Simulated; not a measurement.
The argon ion Ar3+, 15 electrons, occupied as [Ne] 3s2 3p3 (the NIST ground configuration).

All-electron calculation, Dirac Kohn-Sham, PBE, spin-unpolarised, spherical densities, point nucleus; open shells are shared between the two j in proportion to 2j + 1. Program: a radial shooting solver on a logarithmic mesh with Libxc functionals.

Energy parts (eV):
total: -14313.836
kinetic: 14403.175
electron-nucleus: -33484.856
Hartree: 5568.473
exchange-correlation: -800.629

Orbitals (lengths in bohr, moments of r in powers of bohr; <r^-3> diverges for s and p1/2):
orbital  occ.  eigenvalue (eV)  <r^-3>
1s1/2       2        -3169.818       -
2s1/2       2        -345.0613       -
2p1/2       2        -279.6509       -
2p3/2       4        -277.4048   125.9
3s1/2       2         -65.5814       -
3p1/2       1         -50.1013       -
3p3/2       2         -49.8527   14.02

The highest occupied level is 3p3/2 at -49.853 eV. The density falls to 0.001 e/bohr^3 at r = 2.98 bohr. For comparison, the ionisation energy in NIST's Atomic Spectra Database is 59.6 eV (semi-empirical). In exact Kohn-Sham theory the highest level is minus the ionisation energy, but local and semilocal functionals leave it too shallow, through self-interaction and a potential that decays too fast; potentials with the right tail come closer. Summed over all electrons, <r^2> = 12.09 bohr^2, which gives a Langevin (diamagnetic) susceptibility term of -9.58 x 10^-6 cm^3/mol.

Beside tabulated values, note that spin-unpolarised runs miss the spin-polarisation part of the exchange energy of open shells.

The calculation behind this took 0.09 s on one thread (processor not recorded).
